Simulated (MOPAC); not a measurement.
Si-Br bond lengths (Å) of neutral closed-shell molecules, written as SMILES: in each the longest such bond at B3LYP-D3(BJ)/def2-TZVP (unnamed code), beside the same bond after optimisation at PM6 (MOPAC) from that structure, whose symmetry is kept, so that a structure may be a saddle point there. B3LYP-D3(BJ)/def2-TZVP serves to compare with and is no measurement. PM6 makes [Si](Br)Br and Cl[Si]Br linear, while B3LYP-D3(BJ)/def2-TZVP has them bent, so these two rows compare bonds in molecules of different shape.

The rows were drawn at random among computed neutral closed-shell members with both values; the withheld row is one of them. Species whose geometry shows other bonds than their SMILES are left out. Runs that failed or changed their bonding are left out, and none for the size of its difference.

| species | PM6 (MOPAC) (x) | B3LYP-D3(BJ)/def2-TZVP (y) |
|---|---|---|
| Cl[Si](Br)(Br)Br [tribromo(chloro)silane] | 2.163 | 2.207 |
| [SiH]Br (SiHBr) | 2.273 | 2.267 |
| [Si](Br)Br | 2.106 | 2.269 |
| Cl[Si]Br | 2.117 | 2.273 |
| F[Si](F)(Br)Br | 2.113 | 2.187 |

Question: Fit a constant shift, y = x + a, and use it for C[Si](C)(C)Br [bromo(trimethyl)silane], where PM6 (MOPAC) gives 2.215 Å.

Answer: The mean of y - x is a = 0.0862 Å, and the rows scatter about it by 0.0651 Å (root mean square). Prediction for C[Si](C)(C)Br [bromo(trimethyl)silane]: 2.301 Å. The length at B3LYP-D3(BJ)/def2-TZVP is 2.265 Å, so the fit misses by +0.036 Å, against -0.050 Å without it. The fit is meant for species like these alone.
